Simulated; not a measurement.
Ideal-gas functions of AlClH₅NSi, SMILES `[AlH2][NH][SiH2]Cl` at 400 K and 1 bar, from a frequency run at PBE0-D4/def2-TZVP.

Molar mass 109.57 g/mol, point group C1 (symmetry number 1), electronic degeneracy 1, moments of inertia 56.312, 360.318, 385.624 u Å². Harmonic wavenumbers (cm⁻¹, unscaled): 50, 152, 170, 258, 482, 516, 551, 579, 606, 701, 769, 799, 892, 940, 952, 1134, 1945, 1960, 2243, 2261, 3585.

Use S(trans) = R[1.5 ln M + 2.5 ln T − 1.1517]; rotational temperatures θ = 24.2544 K / I; S(rot) = R[ln(√π/σ · √(T³/θAθBθC)) + 1.5]; for each mode x = 1.438777 ν̃/T, S = R[x/(eˣ − 1) − ln(1 − e⁻ˣ)] and H = RT x/(eˣ − 1); 1 cm⁻¹ = 0.0119627 kJ/mol; R = 8.31446 J/(mol·K).

Task: By hand: the entropy, in J/(mol·K).

Result: Translation 173.5. Rotation: θ = 0.4307, 0.0673, 0.0629 K, giving 118.2. Vibration, mode by mode: 22.59, 13.44, 12.53, 9.23, 4.71, 4.27, 3.87, 3.57, 3.31, 2.53, 2.08, 1.91, 1.47, 1.28, 1.23, 0.73, 0.06, 0.06, 0.02, 0.02, 0.00, in all 88.9. Electronic 0.0. Sum 380.6 J/(mol·K).

Task: By hand: H − E and G − E in kJ/mol, counted from the electronic energy.

Result: Zero-point energy ½ × 21545 × 0.0119627 = 128.9; thermal vibration 18.8; translation, rotation and pV give 4 RT = 13.3. H − E = 161.0 kJ/mol, and G − E = 161.0 − 400 × 380.6/1000 = 8.8 kJ/mol.

Vibration gives 23 % of the entropy, 22.6 J/(mol·K) of it from the mode under 150 cm⁻¹: soft modes count most, and the harmonic formula is weakest for them. The sum counts one conformer and one mirror image; others add a mixing term.

Wall-clock times of runs on this molecule (9 atoms): PBE0-D4/def2-TZVP relaxation, 37 s; PBE0-D4/def2-TZVP vibrational analysis, 2.3 min. They ran on 2 threads of Arm Neoverse V2. The hosts were shared, so the times are rough. The program was a development build.
